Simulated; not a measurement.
CH4N, charge -1, singlet, geometry from GFN2-xTB (a state made from the parent by changing its charge) (a gas-phase anion, which may not be bound at this level); the program with HF/6-311G**.

The program was given this input:
Input:
```yaml
crystal:
  periodic: [false, false, false]
  atoms:
    - {symbol: C, position_ang: [-0.55009148, 0.13763145, 0.11693591]}
    - {symbol: N, position_ang: [0.70591414, -0.29093378, -0.23103345]}
    - {symbol: H, position_ang: [-0.83922377, 0.17135556, 1.26181893]}
    - {symbol: H, position_ang: [-1.30757821, -0.53288115, -0.33122954]}
    - {symbol: H, position_ang: [-0.89147856, 1.21833411, -0.21627359]}
    - {symbol: H, position_ang: [1.39743039, 0.35393926, 0.20130295]}
basis:
  gaussian:
    orbitals: 6-311G__.json
hamiltonian:
  xc: hf
total_charge: -1
```
The basis file holds 6-311G** in the JSON format of the Basis Set Exchange.

Problem. Predict the main parts of the log of this run.

Solution. 
```
Functional definition: HF
535 factors; their error is unknown
mean field evaluation 1: about -2571.5028 eV, gradient 2.1e1 eV
mean field evaluation 2: about -2572.5127 eV, gradient 9.4e0 eV
mean field evaluation 4: about -2572.7229 eV, gradient 4.8e-1 eV
mean field evaluation 8: about -2572.7299 eV, gradient 1.2e-1 eV
mean field -2572.72989953 eV, -94.5460799487 hartree, gradient 5.9e-5 eV, S^2 0.000000; 0 other end points of the search recorded, 0 dependent functions left out
reference -2572.72989953 eV, -94.5460799487 hartree; 9, 9 occupied and 51, 51 virtual orbitals, 535 factors
Total energy: -2572.72989953 eV, -94.5460799487 hartree
```
